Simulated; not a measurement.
Be2+, 2 electrons, occupied as 1s1 7d1 (not the ground configuration).

Calculated with a radial shooting solver on a logarithmic mesh with Libxc functionals: scalar-relativistic Kohn-Sham, SCAN, spin-polarised, spherical densities, finite nucleus; open shells are filled with parallel spins first; meta-GGA in the generalised Kohn-Sham scheme; Fermi nuclear charge, rms radius 2.519 fm.

Energy parts (Ry):
| part | energy |
|---|---|
| total | -16.19281 |
| kinetic | 16.18694 |
| electron-nucleus | -32.49747 |
| Hartree | 2.65677 |
| exchange-correlation | -2.53905 |

Orbitals (lengths in bohr, moments of r in powers of bohr):
orbital	occ.	eigenvalue (Ry)	<1/r>	<r>
1s up	1	-14.23106	4.001	0.3760
7d up	1	-0.16426	0.06127	23.41

The highest occupied level is 7d up at -2.235 eV. Spin moment in Bohr magnetons: 2. The electron density at the nucleus is 20.64 e/bohr^3 (large components only). The spin density at the nucleus is 20.64 e/bohr^3 (1s 20.64). The density falls to 0.001 e/bohr^3 at r = 1.30 bohr.

Cost: the run behind this took 0.12 s of wall time on one thread (processor not recorded).
